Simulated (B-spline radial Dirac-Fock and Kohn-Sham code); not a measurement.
**X-ray scattering factor of K¹²⁺**

System: K¹²⁺ in the configuration [He] 2s2 2p3.

The computed values come from a radial B-spline solver: Dirac-Fock orbitals of the configuration average with a finite nucleus. f₀ is the Fourier transform of the spherical electron density, S the Waller-Hartree incoherent function, and s = sin θ/λ.

```
s (Å⁻¹)     f₀      S
      0  7.000  0.000
   0.08  6.968  0.043
    0.1  6.950  0.068
   0.12  6.928  0.097
   0.15  6.888  0.151
   0.18  6.839  0.216
   0.23  6.740  0.347
   0.28  6.620  0.505
   0.34  6.451  0.724
   0.43  6.152  1.103
   0.53  5.771  1.568
   0.65  5.274  2.150
   0.81  4.590  2.895
      1  3.823  3.659
   1.24  3.011  4.383
   1.53  2.308  4.953
   1.89  1.786  5.378
   2.34  1.453  5.721
   2.89  1.237  6.041
   3.58  1.033  6.359
   4.43  0.806  6.632
   5.48  0.572  6.823
   6.77  0.369  6.928
```

f₀ starts at the number of electrons, 7, and has fallen to half at s ≈ 1.10 Å⁻¹. The sum of ⟨r²⟩ over the electrons is 0.6848 bohr².
